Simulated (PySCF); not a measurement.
## Br, SMILES `[Br]` (charge 0, multiplicity 2)

The numbers are results of B3LYP-D3(BJ)/def2-TZVP in PySCF, not measurements.

```yaml
highest_occupied_spin_orbital: -8.51 eV
dipole_moment: 0.00 D
total_energy: -70045.94 eV
cost: about 2.8 core-seconds (a rough figure)
```

```xyz
1

Br     0.0000     0.0000     0.0000
```
Charge 0, spin multiplicity 2.
